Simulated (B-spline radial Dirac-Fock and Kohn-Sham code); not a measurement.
## Two-hole binding energies of Fr⁶⁺

System: the Fr⁶⁺ ion in the configuration [Xe] 4f14 5d10 6s2 6p1.

The run's input, task.json:

```json
{"items": [{
  "Z": 87,
  "q": 6,
  "cfg": [[1, 0, 2], [2, 0, 2], [2, 1, 6], [3, 0, 2], [3, 1, 6], [3, 2, 10], [4, 0, 2], [4, 1, 6], [4, 2, 10], [4, 3, 14], [5, 0, 2], [5, 1, 6], [5, 2, 10], [6, 0, 2], [6, 1, 1]],
  "A": 223,
  "rrms": 5.6951,
  "do": ["binding", "quiet", "double"]
}]}
```

Launch: `python xray_run.py task.json out`

Method: Dirac-Fock ΔSCF + Breit + QED. Computed with a radial atomic solver. U is the two-hole binding energy less the two single-hole energies, the effective repulsion of the holes after relaxation. Each two-hole energy is an average over J within one jj subconfiguration.

```tsv
holes	E(a) (eV)	E(b) (eV)	E(ab) (eV)	U (eV)
1s⁻²	101204.0	101204.0	204238.6	1830.7
1s⁻¹ 2p3/2⁻¹	101204.0	15104.2	116729.0	420.9
2p3/2⁻²	15104.2	15104.2	30501.8	293.5
2s⁻¹ 3d3/2⁻¹	18719.2	3210.4	22060.4	130.8
2p1/2⁻¹ 3d3/2⁻¹	17979.5	3210.4	21319.7	129.9
2p1/2⁻¹ 3d5/2⁻¹	17979.5	3075.2	?	?
2p3/2⁻¹ 3d3/2⁻¹	15104.2	3210.4	18447.3	132.8
3p1/2⁻²	4400.6	4400.6	8901.0	99.8
3d3/2⁻²	3210.4	3210.4	6520.0	99.3
4d3/2⁻¹ 4d5/2⁻¹	681.3	650.0	1371.6	40.3
4f5/2⁻²	336.6	336.6	713.1	39.9
4f5/2⁻¹ 4f7/2⁻¹	336.6	329.2	706.6	40.8
5p1/2⁻²	257.2	257.2	539.8	25.4
5p3/2⁻²	221.4	221.4	465.4	22.7
```

Question: Give the missing two-hole energy and U.

Answer: E(ab) = 21183.0 eV and U = 128.4 eV.

Run: 58 s of CPU time on 1 thread of Neoverse-V1 (shared host), peak memory 0.60 GiB.
